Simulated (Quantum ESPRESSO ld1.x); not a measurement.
Charge is removed step by step from the 6s level of Ac+, starting from [Rn] 7s2. Calculated with ld1.x of Quantum ESPRESSO 7.5: non-relativistic Kohn-Sham, PBE, spin-unpolarised, spherical densities, point nucleus; relativity is left out, which matters for an element this heavy. At the starting occupation the eigenvalue is -39.809 eV. Estimate the energy to remove one whole electron from this level, the eigenvalue at the end, and how far E(n) bends from a straight line.

Answer. Delta-SCF 44.989 eV; final eigenvalue -50.295 eV; the deviation from the straight line is -1.311 eV at 0.5 electron removed, the largest on the grid computed. Slater's transition state (half an electron removed) gives 44.958 eV. The mean slope of the eigenvalue, de/dn, is 10.5 eV per electron.

Cost: 8 timed runs behind this needed 0.69 to 0.95 s of wall time each (median 0.79 s), on one thread (processor not recorded).
